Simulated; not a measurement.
Polarisability of the francium ion Fr2+, [Hg] 6p5, at imaginary frequency. Method: scalar-relativistic Kohn-Sham, exchange-only LDA, spin-polarised, spherical densities, finite nucleus; open shells are filled with parallel spins first (spin-orbit coupling, left out, can overturn this in heavy ions); Fermi nuclear charge, rms radius 5.6951 fm; computed with a radial shooting solver on a logarithmic mesh with Libxc functionals. Response by self-consistent Sternheimer equations with the Hartree and adiabatic exchange-only LDA kernel, the relativistic mass of each level held fixed and spin-orbit coupling left out.

| w (hartree) | alpha1(iw) (bohr^3) |
|---|---|
| 0.00266 | 15.05 |
| 0.0143 | 15.04 |
| 0.0360 | 15.01 |
| 0.0697 | 14.90 |
| 0.118 | 14.63 |
| 0.186 | 14.06 |
| 0.280 | 12.99 |
| 0.413 | 11.28 |
| 0.605 | 8.963 |
| 0.892 | 6.392 |
| 1.35 | 4.089 |
| 2.12 | 2.356 |
| 3.59 | 1.176 |
| 6.94 | 0.4456 |
| 17.5 | 0.1045 |

Static values: alpha1 = 15.05 bohr^3 (2.230 angstrom^3; uncoupled 25.35). C6 = 133.5, triple-dipole C9 = 1425 atomic units. One-pole (London) frequency 4 C6 / (3 alpha1^2) = 0.786 hartree, against 0.928 for minus the highest occupied eigenvalue.

The calculation behind this took 1.7 s (wall time) on one thread (processor not recorded).
